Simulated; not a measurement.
Geometry optimisation, DFT LDA, scalar-relativistic, plane waves, PAW.

The input (input.yaml):

```yaml
crystal:
  lattice:
    - [11.518769, 0.0, 0.0]
    - [5.759385, 9.975547, 0.0]
    - [0.0, 0.0, 17.868765]
  atoms:
    - { symbol: H, position: [0.1111111, 0.1111111, 0.0559636] }
    - { symbol: H, position: [0.4444444, 0.1111111, 0.0559636] }
    - { symbol: H, position: [0.7777778, 0.1111111, 0.0559636] }
    - { symbol: H, position: [0.1111111, 0.4444444, 0.0559636] }
    - { symbol: H, position: [0.4444444, 0.4444444, 0.0559636] }
    - { symbol: H, position: [0.7777778, 0.4444444, 0.0559636] }
    - { symbol: H, position: [0.1111111, 0.7777778, 0.0559636] }
    - { symbol: H, position: [0.4444444, 0.7777778, 0.0559636] }
    - { symbol: H, position: [0.7777778, 0.7777778, 0.0559636] }
    - { symbol: Si, position: [0.1111111, 0.1111111, 0.1399089] }
    - { symbol: Si, position: [0.4444444, 0.1111111, 0.1399089] }
    - { symbol: Si, position: [0.7777778, 0.1111111, 0.1399089] }
    - { symbol: Si, position: [0.1111111, 0.4444444, 0.1399089] }
    - { symbol: Si, position: [0.4444444, 0.4444444, 0.1399089] }
    - { symbol: Si, position: [0.7777778, 0.4444444, 0.1399089] }
    - { symbol: Si, position: [0.1111111, 0.7777778, 0.1399089] }
    - { symbol: Si, position: [0.4444444, 0.7777778, 0.1399089] }
    - { symbol: Si, position: [0.7777778, 0.7777778, 0.1399089] }
    - { symbol: Si, position: [-0.1111111, 0.2222222, 0.1837706] }
    - { symbol: Si, position: [0.2222222, 0.2222222, 0.1837706] }
    - { symbol: Si, position: [0.5555556, 0.2222222, 0.1837706] }
    - { symbol: Si, position: [-0.1111111, 0.5555556, 0.1837706] }
    - { symbol: Si, position: [0.2222222, 0.5555556, 0.1837706] }
    - { symbol: Si, position: [0.5555556, 0.5555556, 0.1837706] }
    - { symbol: Si, position: [-0.1111111, 0.8888889, 0.1837706] }
    - { symbol: Si, position: [0.2222222, 0.8888889, 0.1837706] }
    - { symbol: Si, position: [0.5555556, 0.8888889, 0.1837706] }
    - { symbol: Si, position: [-0.1111111, 0.2222222, 0.3153554] }
    - { symbol: Si, position: [0.2222222, 0.2222222, 0.3153554] }
    - { symbol: Si, position: [0.5555556, 0.2222222, 0.3153554] }
    - { symbol: Si, position: [-0.1111111, 0.5555556, 0.3153554] }
    - { symbol: Si, position: [0.2222222, 0.5555556, 0.3153554] }
    - { symbol: Si, position: [0.5555556, 0.5555556, 0.3153554] }
    - { symbol: Si, position: [-0.1111111, 0.8888889, 0.3153554] }
    - { symbol: Si, position: [0.2222222, 0.8888889, 0.3153554] }
    - { symbol: Si, position: [0.5555556, 0.8888889, 0.3153554] }
    - { symbol: Si, position: [0.0, 0.0, 0.359217] }
    - { symbol: Si, position: [0.3333333, 0.0, 0.359217] }
    - { symbol: Si, position: [0.6666667, 0.0, 0.359217] }
    - { symbol: Si, position: [0.0, 0.3333333, 0.359217] }
    - { symbol: Si, position: [0.3333333, 0.3333333, 0.359217] }
    - { symbol: Si, position: [0.6666667, 0.3333333, 0.359217] }
    - { symbol: Si, position: [0.0, 0.6666667, 0.359217] }
    - { symbol: Si, position: [0.3333333, 0.6666667, 0.359217] }
    - { symbol: Si, position: [0.6666667, 0.6666667, 0.359217] }
    - { symbol: H, position: [0.3333333, 0.0, 0.4403642] }
    - { symbol: H, position: [0.6666667, 0.0, 0.4403642] }
    - { symbol: H, position: [0.0, 0.3333333, 0.4403642] }
    - { symbol: H, position: [0.3333333, 0.3333333, 0.4403642] }
    - { symbol: H, position: [0.6666667, 0.3333333, 0.4403642] }
    - { symbol: H, position: [0.0, 0.6666667, 0.4403642] }
    - { symbol: H, position: [0.3333333, 0.6666667, 0.4403642] }
    - { symbol: H, position: [0.6666667, 0.6666667, 0.4403642] }
    - { symbol: C, position: [0.4330052, 0.7836442, 0.4230155], spin: 1.0 }
magnetization:
  spin_polarized: true
basis:
  ecutwfc: 420.0
kpoints:
  mp_grid: { grid: [1, 1, 1] }
hamiltonian:
  xc: lda
  pseudopotentials: { kind: paw, paw: { folder: soft_1 } }
scf:
  occupations: { method: gaussian, width: 0.05 }
  lower_state_search: "off"
relax:
  f_tol: 0.03
  max_steps: 60
  adjacent_minimum: "off"
  constraints:
    - { sites: [0, 1, 2, 3, 4, 5, 6, 7, 8, 9, 10, 11, 12, 13, 14, 15, 16, 17] }
output:
  write_density: true
  write_potential: true
  elf: true
  volumetric_format: npy
```

Launched with:

```bash
$ dft run input.yaml --threads 4 --pin off --max-ram 10240MiB --backend cpu --events-out ev --progress --plain --runs-dir out
```

**Question.** Where does it end, and by what steps?

**Answer.** It converged. The force dipped under the threshold on the way, but the program's further checks kept it going. Limits of this set-up: coarse k mesh, thin slab, slab without dipole correction, PAW files made for another functional, a typed lattice constant that wasn't relaxed here. After 16 steps the energy has fallen by 4.802 eV; C54 moved furthest, 1.50 Å. Joined: Si35–C54 (2.85 → 1.75 Å), Si38–C54 (2.44 → 1.80 Å), Si44–C54 (2.45 → 1.80 Å).

| step | energy less start (eV) | largest force component (eV/Å) | accepted |
| --- | --- | --- | --- |
| 0 | 0.0000 | 1.583 | yes |
| 1 | -0.7556 | 1.854 | yes |
| 2 | -1.3620 | 2.168 | yes |
| 3 | -1.9780 | 2.183 | yes |
| 4 | -2.6558 | 2.267 | yes |
| 5 | -3.3821 | 2.181 | yes |
| 6 | -4.0263 | 1.223 | yes |
| 7 | -4.3581 | 1.331 | yes |
| 8 | -4.5310 | 0.524 | yes |
| 9 | -4.6202 | 0.564 | yes |
| 10 | -4.7051 | 0.408 | yes |
| 11 | -4.7489 | 0.166 | yes |
| 12 | -4.7871 | 0.202 | yes |
| 13 | -4.7972 | 0.155 | yes |
| 14 | -4.7989 | 0.127 | yes |
| 15 | -4.8015 | 0.023 | yes |
| 16 | -4.8015 | 0.023 | yes |

```xyz
54
Lattice="11.5188 0.0000 0.0000 5.7594 9.9755 0.0000 0.0000 0.0000 17.8688" Properties=species:S:1:pos:R:3
H 1.920 1.108 1.000
H 5.759 1.108 1.000
H 9.599 1.108 1.000
H 3.840 4.434 1.000
H 7.679 4.434 1.000
H 11.519 4.434 1.000
H 5.759 7.759 1.000
H 9.599 7.759 1.000
H 13.439 7.759 1.000
Si 1.920 1.108 2.500
Si 5.759 1.108 2.500
Si 9.599 1.108 2.500
Si 3.840 4.434 2.500
Si 7.679 4.434 2.500
Si 11.519 4.434 2.500
Si 5.759 7.759 2.500
Si 9.599 7.759 2.500
Si 13.439 7.759 2.500
Si -0.003 2.211 3.212
Si 3.841 2.193 3.273
Si 7.677 2.218 3.226
Si 1.928 5.537 3.233
Si 5.781 5.553 3.273
Si 9.598 5.544 3.241
Si 3.843 8.873 3.212
Si 7.680 8.867 3.141
Si 11.516 8.866 3.241
Si -0.038 2.284 5.523
Si 3.812 2.021 5.614
Si 7.649 2.234 5.544
Si 2.040 5.473 5.554
Si 5.915 5.663 5.614
Si 9.712 5.507 5.563
Si 3.763 8.866 5.523
Si 7.407 9.025 5.392
Si 11.606 8.787 5.563
Si -0.179 0.103 6.170
Si 4.017 -0.311 6.637
Si 7.674 0.025 6.277
Si 1.941 3.250 6.291
Si 5.731 3.341 6.276
Si 9.575 3.317 6.277
Si 3.916 6.669 6.291
Si 8.037 6.653 6.637
Si 11.655 6.571 6.286
H 4.387 0.208 8.000
H 7.706 -0.003 7.781
H 1.882 3.288 7.793
H 5.787 3.310 7.780
H 9.615 3.303 7.781
H 3.853 6.701 7.793
H 7.773 6.072 8.000
H 11.607 6.599 7.791
C 8.513 8.386 6.591
```

Whether the end is a true minimum wasn't checked by a vibrational analysis.

Run time: 4.3 min on 4 threads of Arm Neoverse V2, on a shared host, peak memory 1.9 GiB.
